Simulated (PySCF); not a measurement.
Species: C₆H₅F.
SMILES with atom numbers: `[CH3:1][C:2]#[C:3][C:4]1=[C:5]([F:6])[CH2:7]1` (hydrogens: H8, H9, H10 on C1; H11, H12 on C7)

Computed by this run: PBE0-D3(BJ)/def2-SVP geometry optimisation, gas phase (PySCF 2.14.0); density fitting, grid level 1; the optimiser is geomeTRIC in internal coordinates, started from a GFN2-xTB structure with every atom displaced at random (about 0.01 Å).

Geometry at step 1:
```
atom  x, y, z in Å
C1      2.7567    0.5258   -0.6215
C2      1.3579    0.4009   -0.2562
C3      0.1850    0.3027    0.0468
C4     -1.1541    0.0747    0.3959
C5     -2.3749    0.2995    0.7879
F6     -3.2758    1.1253    1.2396
C7     -2.1766   -1.1003    0.4207
H8      3.2772    1.2131    0.0618
H9      3.2701   -0.4548   -0.5851
H10     2.8536    0.9404   -1.6352
H11    -2.5905   -1.4842   -0.5248
H12    -2.0888   -1.8703    1.2037
```

**Question.** What forces act on the atoms?

**Answer.** 
| atom | Fx (eV/Å) | Fy (eV/Å) | Fz (eV/Å) |
| --- | --- | --- | --- |
| C1 | -0.028 | -0.096 | 0.074 |
| C2 | 0.134 | 0.012 | -0.032 |
| C3 | -0.571 | -0.013 | 0.256 |
| C4 | 0.204 | -0.095 | -0.220 |
| C5 | 0.257 | -0.240 | -0.041 |
| F6 | 0.073 | 0.161 | -0.016 |
| C7 | -0.227 | 0.135 | 0.130 |
| H8 | 0.049 | -0.006 | 0.051 |
| H9 | -0.095 | 0.204 | -0.043 |
| H10 | 0.056 | -0.046 | -0.092 |
| H11 | 0.075 | 0.001 | -0.087 |
| H12 | 0.073 | -0.017 | 0.020 |

The largest, 0.63 eV/Å, acts on C3; the rms over all components is 0.155 eV/Å. The forces sum to zero within rounding, as they must for an isolated molecule in no field.

**Question.** Give the force on C3 in Eh/bohr and in nN.

**Answer.** 0.626 eV/Å ÷ 51.422 = 0.01218 Eh/bohr, and 0.626 eV/Å × 1.602 = 1.00 nN.

**Question.** How far is this geometry from the end of the optimisation?

**Answer.** 0.025 eV above it, and 0.087 Å rms away after alignment. The bonds farthest from their final lengths, with half the difference of the two atoms' forces along the bond (positive lengthens):

| bond | now (Å) | final (Å) | force along bond (eV/Å) |
| --- | --- | --- | --- |
| C3–C4 | 1.403 | 1.392 | -0.42 |
| C1–H9 | 1.107 | 1.101 | -0.15 |
| C4=C5 | 1.302 | 1.298 | -0.01 |
| C1–H10 | 1.100 | 1.102 | +0.09 |
| C5–C7 | 1.461 | 1.459 | -0.23 |

The angle farthest from its final value is C3–C4–C7, 138.9° against 143.1°.

The cost below is that of the whole optimisation. Hardware: Arm Neoverse V1, one thread, shared host. Cost: 69 s, 0.49 GiB resident at most.
